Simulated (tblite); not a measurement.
Parent: `[CH3:1][c:2]1[n:3][n:4][c:5]([CH:6]2[CH2:7][CH2:8]2)[o:9]1` with N4–C5–C6–C7 -146°, C6H8N2O.

Computed geometry: GFN2-xTB, gas phase. One conformer each, not checked by frequencies here.

```csv
coordinate of the parent,value
C1–C2,1.477 Å
C2–N3,1.289 Å
N3–N4,1.352 Å
N4–C5,1.294 Å
C5–C6,1.455 Å
C6–C7,1.508 Å
C7–C8,1.490 Å
C5–O9,1.356 Å
C2–O9,1.358 Å
C6–C8,1.508 Å
C1–C2–N3,127.8°
C1–C2–O9,120.6°
N3–C2–O9,111.6°
C2–N3–N4,107.4°
N3–N4–C5,107.1°
N4–C5–C6,126.8°
N4–C5–O9,111.6°
C6–C5–O9,121.6°
C5–C6–C7,119.3°
C5–C6–C8,119.2°
C7–C6–C8,59.2°
C6–C7–C8,60.4°
C6–C8–C7,60.4°
C2–O9–C5,102.4°
```

How does the shared frame change in `[CH3:1][S:2][c:3]1[n:4][n:5][c:6]([CH:7]2[CH2:8][CH2:9]2)[o:10]1` with C1–S2–C3–N4 0°, N5–C6–C7–C8 146°, C6H8N2OS? Atoms pair as C2 = C3, N3 = N4, N4 = N5, C5 = C6, C6 = C7, C7 = C8, C8 = C9, O9 = O10 (parent first).

```json
{"parent": "C2–N3", "relative": "C3–N4", "value in the relative": "1.296 Å", "change": "+0.007"}
{"parent": "N3–N4", "relative": "N4–N5", "value in the relative": "1.350 Å", "change": "-0.002"}
{"parent": "N4–C5", "relative": "N5–C6", "value in the relative": "1.292 Å", "change": "-0.002"}
{"parent": "C5–C6", "relative": "C6–C7", "value in the relative": "1.454 Å", "change": "-0.001"}
{"parent": "C6–C7", "relative": "C7–C8", "value in the relative": "1.509 Å", "change": "+0.001"}
{"parent": "C7–C8", "relative": "C8–C9", "value in the relative": "1.489 Å", "change": "-0.001"}
{"parent": "C5–O9", "relative": "C6–O10", "value in the relative": "1.362 Å", "change": "+0.006"}
{"parent": "C2–O9", "relative": "C3–O10", "value in the relative": "1.351 Å", "change": "-0.007"}
{"parent": "C6–C8", "relative": "C7–C9", "value in the relative": "1.509 Å", "change": "+0.001"}
{"parent": "N3–C2–O9", "relative": "N4–C3–O10", "value in the relative": "112.6°", "change": "+1.0"}
{"parent": "C2–N3–N4", "relative": "C3–N4–N5", "value in the relative": "106.3°", "change": "-1.1"}
{"parent": "N3–N4–C5", "relative": "N4–N5–C6", "value in the relative": "107.6°", "change": "+0.5"}
{"parent": "N4–C5–C6", "relative": "N5–C6–C7", "value in the relative": "127.0°", "change": "+0.2"}
{"parent": "N4–C5–O9", "relative": "N5–C6–O10", "value in the relative": "111.6°", "change": "0.0"}
{"parent": "C6–C5–O9", "relative": "C7–C6–O10", "value in the relative": "121.4°", "change": "-0.2"}
{"parent": "C5–C6–C7", "relative": "C6–C7–C8", "value in the relative": "119.2°", "change": "-0.1"}
{"parent": "C5–C6–C8", "relative": "C6–C7–C9", "value in the relative": "119.2°", "change": "0.0"}
{"parent": "C7–C6–C8", "relative": "C8–C7–C9", "value in the relative": "59.1°", "change": "-0.1"}
{"parent": "C6–C7–C8", "relative": "C7–C8–C9", "value in the relative": "60.4°", "change": "0.0"}
{"parent": "C6–C8–C7", "relative": "C7–C9–C8", "value in the relative": "60.4°", "change": "0.0"}
{"parent": "C2–O9–C5", "relative": "C3–O10–C6", "value in the relative": "101.8°", "change": "-0.6"}
```

Of the parent's bonds, C2–N3, C5–O9 and C2–O9 change most and about equally (-0.007 to +0.007 Å). Bonds of the relative outside the shared frame: C1–S2 1.815, S2–C3 1.722 Å. Point group Cs → Cs.

How does the shared frame change in `[CH3:1][CH2:2][c:3]1[n:4][n:5][c:6]([CH3:7])[o:8]1` with C1–C2–C3–N4 -104°, C5H8N2O? Atoms pair as C1 = C7, C2 = C6, N3 = N5, N4 = N4, C5 = C3, O9 = O8 (parent first).

```tsv
parent	relative	value in the relative	change
C1–C2	C7–C6	1.477 Å	0.000
C2–N3	C6–N5	1.290 Å	+0.001
N3–N4	N5–N4	1.352 Å	0.000
N4–C5	N4–C3	1.290 Å	-0.004
C5–O9	C3–O8	1.356 Å	0.000
C2–O9	C6–O8	1.356 Å	-0.002
C1–C2–N3	C7–C6–N5	127.7°	-0.1
C1–C2–O9	C7–C6–O8	120.8°	+0.2
N3–C2–O9	N5–C6–O8	111.5°	-0.1
C2–N3–N4	C6–N5–N4	107.2°	-0.2
N3–N4–C5	N5–N4–C3	107.2°	+0.1
N4–C5–O9	N4–C3–O8	111.5°	-0.1
C2–O9–C5	C6–O8–C3	102.6°	+0.2
```

Of the parent's bonds, N4–C5 changes most (-0.004 Å). Bonds of the relative outside the shared frame: C1–C2 1.530, C2–C3 1.481 Å. Point group Cs → C1.

How does the shared frame change in `[CH3:1][CH2:2][c:3]1[n:4][n:5][c:6]([CH:7]2[CH2:8][CH2:9]2)[o:10]1` with C1–C2–C3–N4 -7°, N5–C6–C7–C8 -40°, C7H10N2O? Atoms pair as C1 = C2, C2 = C3, N3 = N4, N4 = N5, C5 = C6, C6 = C7, C7 = C8, C8 = C9, O9 = O10 (parent first).

```
  parent   relative  value in the relative  change
   C1–C2      C2–C3                1.482 Å  +0.005
   C2–N3      C3–N4                1.289 Å   0.000
   N3–N4      N4–N5                1.351 Å  -0.001
   N4–C5      N5–C6                1.294 Å   0.000
   C5–C6      C6–C7                1.457 Å  +0.002
   C6–C7      C7–C8                1.509 Å  +0.001
   C7–C8      C8–C9                1.488 Å  -0.002
   C5–O9     C6–O10                1.356 Å   0.000
   C2–O9     C3–O10                1.359 Å  +0.001
   C6–C8      C7–C9                1.507 Å  -0.001
C1–C2–N3   C2–C3–N4                 128.1°    +0.3
C1–C2–O9  C2–C3–O10                 120.3°    -0.3
N3–C2–O9  N4–C3–O10                 111.6°     0.0
C2–N3–N4   C3–N4–N5                 107.4°     0.0
N3–N4–C5   N4–N5–C6                 107.1°     0.0
N4–C5–C6   N5–C6–C7                 128.0°    +1.2
N4–C5–O9  N5–C6–O10                 111.6°     0.0
C6–C5–O9  C7–C6–O10                 120.4°    -1.2
C5–C6–C7   C6–C7–C8                 118.2°    -1.1
C5–C6–C8   C6–C7–C9                 118.7°    -0.5
C7–C6–C8   C8–C7–C9                  59.1°    -0.1
C6–C7–C8   C7–C8–C9                  60.3°    -0.1
C6–C8–C7   C7–C9–C8                  60.5°    +0.1
C2–O9–C5  C3–O10–C6                 102.4°     0.0
```

Of the parent's bonds, C1–C2 changes most (+0.005 Å). Bonds of the relative outside the shared frame: C1–C2 1.523 Å.

One of the runs behind this, the GFN2-xTB geometry optimisation (18 atoms in its input), took 2.2 s of wall time on one thread of Arm Neoverse N1, with a peak memory of 0.18 GiB. The host was shared, so the time is rough.
